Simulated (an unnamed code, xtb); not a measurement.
# Isomers of C4H8B2Si in order of energy

9 gas-phase structures of C4H8B2Si, from a drawn sample of its isomers (lower ones may exist). Each was relaxed with GFN2-xTB:

A. `BC1=CC([SiH3])=CB1`, a singlet
B. `BC1=C([SiH3])C=CB1`, a singlet
C. `BB1C=CC=C1[SiH3]`, a singlet
D. `BC1=CB([SiH3])C=C1`, a singlet
E. `BC1=CC=C([SiH3])B1`, a singlet
F. `BC1=C([SiH3])BC=C1`, a singlet
G. `BB1C=CC([SiH3])=C1`, a singlet
H. `BC1=CC=CB1[SiH3]`, a singlet
I. `BC1=CBC=C1[SiH3]`, a singlet

Task: Make a reasoned guess at their ranking by r2SCAN-D4/def2-SVP single-point energy.

Result: Calculated order at r2SCAN-D4/def2-SVP: E (0.0), A (1.9), H (2.6), B (2.7), I (3.9), F (4.6), D (7.1), C (8.3), G (10.4) kcal/mol. Less than 1 kcal/mol parts A and H; H and B; I and F, so the order within those pairs means little.

Energies above the lowest of each column, in kcal/mol; the last columns are at PBE-D3(BJ)/def2-SVP geometries and were run for some of them only (a dash: not run or not comparable):

```csv
structure,GFN2-xTB,HF/STO-3G,r2SCAN-D4/def2-SVP,PBE-D3(BJ)/def2-SVP,CCSD(T)/def2-SVP + ΔMP2/def2-TZVPP
E,0.0,3.4,0.0,0.0,0.0
A,0.2,2.0,1.9,1.8,0.9
H,7.0,12.1,2.6,0.6,5.6
B,0.9,0.0,2.7,3.1,2.6
I,1.2,1.3,3.9,4.4,3.0
F,1.6,2.0,4.6,–,–
D,9.1,12.1,7.1,–,–
C,11.3,12.4,8.3,–,–
G,11.6,11.5,10.4,–,–
```

CCSD(T)/def2-SVP + ΔMP2/def2-TZVPP puts E lowest of those it was run on, with A within 1 kcal/mol; HF/STO-3G picks B. CCSD(T)/def2-SVP + ΔMP2/def2-TZVPP orders those it was run on as E (0.0), A (0.9), B (2.6), I (3.0), H (5.6) kcal/mol. Less than 1 kcal/mol parts E and A; B and I, so the order within those pairs means little. Some further structures that were screened fall inside this span and aren't listed. Flexible structures stand in one conformer each, not always the lowest. Frequencies (GFN2-xTB) were run for A, B, E, H, I alone. ΔMP2 is the change of the MP2 energy from the smaller to the larger basis.

Over these structures GFN2-xTB departs from r2SCAN-D4/def2-SVP by 2.2 kcal/mol on average once a common shift is removed. The r2SCAN-D4/def2-SVP energy: about 9.4 s on a shared host (unnamed code).

Hardware used for the timed runs behind this: 2 threads of Intel Xeon at 2.5 GHz (Skylake/Cascade Lake). The machines were shared with other jobs. The unnamed code was a development build.
